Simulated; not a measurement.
Wavefunction ladder for `C[B-]1(F)OC=CC=[O+]1`

```xyz
14

C    -0.932    1.890   -0.663
B    -0.032    0.888    0.159
F     0.737    1.419    1.167
O    -0.898   -0.201    0.824
C    -0.456   -1.378    0.992
C     0.697   -1.862    0.396
C     1.312   -1.041   -0.534
O     0.952    0.151   -0.773
H    -1.511    1.391   -1.444
H    -1.636    2.403   -0.002
H    -0.315    2.655   -1.142
H    -1.076   -2.024    1.615
H     1.028   -2.876    0.556
H     2.130   -1.414   -1.152
```

Charge 0, multiplicity 1. The structure was optimised at the PBE0-D4/def2-TZVP level. Frozen core, restricted reference, the Gaussian-basis code of the program.

```
     basis     HF (Eh)  MP2 corr.
  def2-SVP  -428.60149   -1.15557
def2-TZVPP  -429.10535   -1.45176
def2-QZVPP  -429.12397   -1.56083
```

Estimate the CCSD correlation energy and the (T) correction in each basis where they were run (hartree).


```
   basis  CCSD corr.       (T)
def2-SVP    -1.20230  -0.03898
```

Wall times of runs on this molecule (14 atoms): PBE0-D4/def2-SVP single point, 1.8 s; MP2/def2-TZVPP single point, 8.5 s; MP2/def2-QZVPP single point, 60 s; PBE0-D4/def2-TZVP vibrational analysis, 6.8 min. They ran on 4 threads of Arm Neoverse V2. The hosts were shared with other jobs. The program was a development build.
